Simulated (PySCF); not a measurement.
Hg(SiH3)2 (singlet state).
Bonds: Hg1–Si2, Hg1–Si6. Hydrogens: H3, H4, H5 on Si2; H7, H8, H9 on Si6.

The closed-shell ground state was solved at several levels (PySCF, density fitting, gas phase). Isolated species at its PBE0-D3(BJ)/def2-SVP geometry, gas phase. Atoms past krypton carry effective core potentials; spin–orbit coupling is left out. The dipole stays under 0.02 D at every level.

```json
{"level": "PBE0/pcSseg-1 (def2-TZVP on Hg)", "basis functions": "121", "total energy (Eh)": "-735.8007", "HOMO (eV)": "-6.80", "LUMO (eV)": "-1.34", "gap (eV)": "5.46"}
{"level": "CAM-B3LYP/def2-SVPD", "basis functions": "131", "total energy (Eh)": "-735.8423", "HOMO (eV)": "-7.79", "LUMO (eV)": "-0.32", "gap (eV)": "7.47"}
```

Task: What might KT2/pcSseg-1 (def2-TZVP on Hg) (121 basis functions) give for the same quantities?

Result: Total energy -742.0116 Eh, HOMO -5.97 eV, LUMO -2.08 eV, gap 3.89 eV.

Task: Over all these levels, which gives the widest orbital gap and which the narrowest?

Result: CAM-B3LYP/def2-SVPD (range-separated hybrid) has the widest, 7.47 eV, and KT2/pcSseg-1 (def2-TZVP on Hg) (GGA) the narrowest, 3.89 eV. Functional and basis both differ between the two, so the spread mixes both effects.

Wall-clock times with 9 atoms in the input: PBE0/pcSseg-1 Hg:def2-TZVP NMR shielding, 7.9 s; KT2/pcSseg-1 Hg:def2-TZVP NMR shielding, 13 s; TDDFT CAM-B3LYP/def2-SVPD, 29 s. They ran on one thread (processor not recorded). Each time covers all that its run computed.
